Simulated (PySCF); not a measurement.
Computed with B3LYP-D3(BJ)/def2-TZVP (PySCF). Isolated molecules, 0 K electronic values unless said otherwise. One relaxed conformer stands for a flexible species; it need not be the lowest. B3LYP has the VWN-RPA correlation part, as in Gaussian. Delta-SCF ions had no search for a lower state. Excitations are Tamm–Dancoff values on a coarser integration grid. The basis has no diffuse functions, so Rydberg states are missing or too high.

Reference species (SMILES): `B=BCO` (neutral, multiplicity 1).

The T1 excitation (TDA) is 2.84 eV and the S1 oscillator strength is 0.000. The vertical ionisation energy (Delta-SCF) is 7.96 eV. The LUMO comes out as -4.01 eV.

Changed species: `CBB=O`.

Question: Give the shifts of the T1 excitation (TDA), S1 oscillator strength, vertical ionisation energy (Delta-SCF) and LUMO.

Answer: the T1 excitation (TDA) goes up by 1.62 eV, to 4.46 eV; the S1 oscillator strength is nearly the same; the vertical ionisation energy (Delta-SCF) rises by 3.94 eV, to 11.90 eV; the LUMO goes up by 1.03 eV, to -2.98 eV.
